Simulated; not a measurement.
The gradient vanishes at this geometry of SnHF (point group Cs).

```xyz
3

Sn     0.0569     0.0000    -0.8623
H      1.3484     0.0000     0.4010
F     -1.4054     0.0000     0.4613
```
Charge 0, spin multiplicity 1.

Question: A frequency calculation with PBE-D3(BJ)/def2-TZVP with def2 ECPs, restricted follows. What does it show?

Answer: Minimum. Harmonic wavenumbers (cm⁻¹): 552, 581, 1620. The finite-difference Hessian keeps the D3 coordination weights fixed.
